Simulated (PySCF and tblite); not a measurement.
Results of a calculation; reference values are marked as such.
3 regioisomers of C7H5FO:

```csv
isomer,SMILES
A,[O:1]=[c:2]1[cH:3][cH:4][cH:5][cH:6][cH:7][c:8]1[F:9]
B,[O:1]=[c:2]1[cH:3][cH:4][cH:5][c:6]([F:7])[cH:8][cH:9]1
C,[O:1]=[c:2]1[cH:3][cH:4][cH:5][cH:6][c:7]([F:8])[cH:9]1
```

Each isomer is a Boltzmann average at 298.15 K over at most 5 conformers: GFN2-xTB geometries, energies PBE0/def2-SVP (IEF-PCM, methanol) (D3(BJ) added where defined), GFN2-xTB thermal terms. Programs: PySCF with density fitting and tblite.

Equilibrium rotational constants and dipole components of each isomer's leading conformer, in random order:

```tsv
set	A (MHz)	B (MHz)	C (MHz)	abs μa	abs μb	abs μc (D)
P	3475	1247	918	3.99	1.55	0.01
Q	2659	1656	1021	6.68	2.25	0.00
R	2358	1625	962	2.89	5.34	0.00
```

Match sets and isomers.

P is B (Cs), Q is A (Cs), R is C (Cs).

The whole study took 100 s on 1 thread of Arm Neoverse V2 (shared host) (rough), peak memory 0.91 GiB, launched as `OMP_NUM_THREADS=1 python ens_run.py task.json out`.
